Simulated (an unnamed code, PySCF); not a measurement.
B(F)(Cl)2(OH2) (BCl₂FH₂O), SMILES ClB(Cl)F.O (of its parts, which are bonded in the computed structure), neutral, multiplicity 1.

The structure is a stationary point at PBE0-D3(BJ)/def2-SVP.

Vertical ionisation energy (IE) and electron affinity (EA) in eV. Rows of orbital energies are one-electron estimates. Where ΔSCF, EOM or ADC give a negative EA the extra electron is unbound and the value depends on the basis.

```tsv
level	IE	EA
−ε(HOMO), −ε(LUMO), CAM-B3LYP/def2-TZVP (PySCF)	9.85	-0.32
ΔSCF, CAM-B3LYP/def2-SVPD (unnamed code), final states of multiplicity 2 and 2	…	…
```

Fill in the missing entries. (An estimate is asked for; the answer gives what the named calculation found.)


- ΔSCF, CAM-B3LYP/def2-SVPD (unnamed code), final states of multiplicity 2 and 2, IE: 11.11
- ΔSCF, CAM-B3LYP/def2-SVPD (unnamed code), final states of multiplicity 2 and 2, EA: -0.42

What vertical singlet–triplet gap does ΔSCF give with CAM-B3LYP/def2-SVPD (unnamed code)? (Estimate from the structure and the level; the computed values follow.)

7.45 eV (triplet above singlet where positive).
